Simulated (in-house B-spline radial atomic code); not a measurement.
How numerical settings move a run on Fl III (Fl2+), [Rn] 5f14 6d10 7s2. Computed with a B-spline radial code for spherical atoms: Dirac-Hartree-Fock, average of configuration, Fermi nucleus of rms radius 6.10357 fm.

Command:
```bash
python run_scf.py task.json out
```
Settings of the sound reference run:
```
Z                114
electrons        112
configuration    [Rn] 5f14 6d10 7s2
hamiltonian      dirac
method           hf
spin_polarised   False
nucleus          fermi
rms_radius       6.103573
mass_number      290
atomic_mass      290.1919
speed_of_light   137.036
knot_spacing     0.22
spline_order     8
gauss_points     12
box_radius       22.22
max_iterations   70
damping          0.5
damped_steps     3
diis_vectors     10
tolerance        1e-08
start            Thomas-Fermi
```

Run time, properties included: 3 s on 1 thread of Arm Neoverse N1, with other jobs on the host.

It converges in 10 iterations to -49715.161561 hartree, with 7s1/2 at -34.2573 eV. The other runs change the listed settings, some to values that make no sense; their results aren't properties of the atom or ion. Radii are in bohr (the nuclear one in fm), a minus after a letter asks for a j subshell, and «unchanged» means within 1e-8 hartree. The run stops when the residual is below 10 × tolerance × max(1, Z/10), or a noise floor if that is larger, and the energy moves by less than 1e-8 × √|E| hartree; so very loose and very tight tolerances often act alike.

| changed settings | outcome |
| --- | --- |
| damped_steps = 30 | converged in 20 iterations, energy unchanged, 7s1/2 level -4.4e-06 eV |
| spline_order = 5, gauss_points = 6, max_iterations = 50, damping = 0.8 | converged in 11 iterations, energy +2.17e-03 hartree from the reference, 7s1/2 level +2.1e-04 eV |
| start = bare nucleus | converged in 13 iterations, energy unchanged, 7s1/2 level +9.0e-06 eV |
| spin_polarised = True | stopped with error: spin polarisation is not served with the Dirac Hamiltonian |
| tolerance = 1e-06 | converged in 8 iterations, energy unchanged, 7s1/2 level +2.2e-04 eV |
| electrons = 115, configuration = [Rn] 5f14 6d10 7s2 8s3, max_iterations = 50 | stopped with error: shell 8s holds at most 2 electrons |
| tolerance = 1e-13 | converged in 11 iterations, energy unchanged, 7s1/2 level +8.5e-06 eV |
| electrons = 113, configuration = [Rn] 5f14 6d10 7s3, max_iterations = 75 | stopped with error: shell 7s holds at most 2 electrons |
| spline_order = 4, max_iterations = 50, tolerance = 0.001, start = bare nucleus | converged in 11 iterations, energy +5.81e-02 hartree from the reference, 7s1/2 level +3.7e-03 eV |
| damped_steps = 0 | converged in 9 iterations, energy unchanged, 7s1/2 level +8.9e-06 eV |

**Question.** What happens with spline_order = 7, max_iterations = 8, diis_vectors = 2?

**Answer.** Not converged after 8 iterations, last residual 1.6e-05, last energy -1.39e-05 hartree from the reference.

**Question.** What happens with damped_steps = 8?

**Answer.** Converged in 13 iterations, energy unchanged, 7s1/2 level +6.7e-06 eV.

**Question.** What happens with spline_order = 6, max_iterations = 3, damping = 0.8, damped_steps = 30?

**Answer.** Not converged after 3 iterations, last residual 2.8e-01, last energy +3.41e-01 hartree from the reference.

**Question.** What happens with knot_spacing = 0.55, gauss_points = 5, max_iterations = 60?

**Answer.** Converged in 11 iterations, energy +1.58e+01 hartree from the reference, 7s1/2 level +1.2e+00 eV (the program warns: 7s1/2 reaches the box edge; 5s1/2 reaches the box edge).
